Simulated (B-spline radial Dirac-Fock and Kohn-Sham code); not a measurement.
## X-ray emission lines of Bk

System: atomic berkelium, 1s2 2s2 2p6 3s2 3p6 3d10 4s2 4p6 4d10 4f14 5s2 5p6 5d10 5f9 6s2 6p6 6d1 7s1 (not the ground configuration).

Input of the calculation (task.json; shells as n, l, electrons):

```json
{"items": [{
  "Z": 97,
  "q": 0,
  "cfg": [[1, 0, 2], [2, 0, 2], [2, 1, 6], [3, 0, 2], [3, 1, 6], [3, 2, 10], [4, 0, 2], [4, 1, 6], [4, 2, 10], [4, 3, 14], [5, 0, 2], [5, 1, 6], [5, 2, 10], [5, 3, 9], [6, 0, 2], [6, 1, 6], [6, 2, 1], [7, 0, 1]],
  "A": 247,
  "rrms": 5.8153,
  "do": ["binding"]
}]}
```

Run with: `python xray_run.py task.json out`

These are calculated numbers from a radial B-spline solver; the model is ΔSCF Dirac-Fock with Breit, self-energy and vacuum polarisation, finite nucleus, configuration average. A line energy is the difference of two single-hole energies; the list is a selection of electric-dipole transitions between resolved j subshells. The model has no electron correlation.

```
 line  energy (eV)  wavelength (Å)
 K-N3     130295.1        0.095156
 K-N2     129981.3        0.095386
 K-M3     126564.6        0.097961
 K-M2     125402.1        0.098869
 K-L3     112115.1         0.11059
 K-L2     107179.0         0.11568
L1-O3      25016.0         0.49562
L2-O4      24235.3         0.51159
L1-N3      24012.0         0.51634
L1-N2      23698.2         0.52318
L2-N4      23411.0         0.52960
L2-N1      22615.5         0.54823
L1-M3      20281.4         0.61132
L2-M4      20015.4         0.61944
L3-O5      19310.9         0.64204
L1-M2      19118.9         0.64849
L3-O1      19029.4         0.65154
L3-N5      18531.6         0.66904
L3-N4      18475.0         0.67109
L2-M1      17816.7         0.69589
```
